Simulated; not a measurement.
The cluster Ge2C2⁺. Charge 1, multiplicity 4. Geometry r2SCAN-D4/def2-SVP.

```xyz
4

Ge   -0.2125    0.5705   -2.3925
Ge    0.2088   -0.5607    2.3664
C     0.0559   -0.1514    0.6313
C    -0.0522    0.1416   -0.6052
```

LC-ωPBE has ω = 0.4 bohr⁻¹. B3LYP takes the VWN-RPA correlation. At HF/STO-3G the charge 1 quartet is spin-contaminated (final ⟨S²⟩ up to 4.19, 3.75 for a pure state). At PBE0-D4/def2-TZVP a doublet of charge 1 lies 2.49 eV below the quartet, each at its own geometry. The structure comes from a short search, and lower isomers may exist.

(1) Estimate the α-spin orbital energies around the gap (eV) with HF/STO-3G, BLYP-D4/def2-TZVP, B3LYP-D4/def2-TZVP, LC-ωPBE/def2-TZVP, ωB97M-V/def2-TZVP.

Answers

(1) 
| orbital | HF/STO-3G | BLYP-D4/def2-TZVP | B3LYP-D4/def2-TZVP | LC-ωPBE/def2-TZVP | ωB97M-V/def2-TZVP |
| --- | --- | --- | --- | --- | --- |
| HOMO−5 | -15.77 | -13.86 | -15.29 | -18.47 | -17.96 |
| HOMO−4 | -14.97 | -13.06 | -14.16 | -17.20 | -16.67 |
| HOMO−3 | -14.97 | -13.03 | -14.16 | -17.20 | -16.67 |
| HOMO−2 | -14.61 | -13.03 | -14.03 | -16.77 | -16.24 |
| HOMO−1 | -10.55 | -9.99 | -10.73 | -13.14 | -12.59 |
| HOMO | -10.55 | -9.99 | -10.73 | -13.14 | -12.59 |
| LUMO | -2.29 | -8.35 | -8.07 | -6.21 | -6.20 |
| LUMO+1 | -2.29 | -8.35 | -8.07 | -6.21 | -6.20 |
| LUMO+2 | 6.54 | -5.02 | -4.36 | -1.77 | -1.87 |
| LUMO+3 | 6.57 | -5.02 | -4.36 | -1.77 | -1.87 |
| LUMO+4 | 6.58 | -4.08 | -3.51 | -1.10 | -1.48 |
| LUMO+5 | 9.95 | -3.42 | -2.89 | -0.45 | -0.82 |
| β HOMO | -14.33 | -12.63 | -13.54 | -16.63 | -16.04 |
| β LUMO | -2.51 | -12.11 | -11.82 | -8.32 | -9.08 |

Run times: 5 timed runs behind this (inputs of 4 atoms) took 0.35 to 17 s of wall time each (median 6 s), on 4 threads of Arm Neoverse V1. Of these: BLYP-D4/def2-TZVP single point, 2.9 s; B3LYP-D4/def2-TZVP single point, 6 s; LC-wPBE/def2-TZVP single point, 7.5 s; wB97M-V/def2-TZVP single point, 17 s. Launch command: `dft run in.yaml --threads 4 --pin off --events-out ev --progress --plain --max-ram 3916MiB`. This isn't a like-for-like benchmark. The hosts were shared, so the times are rough. The program was a development build.
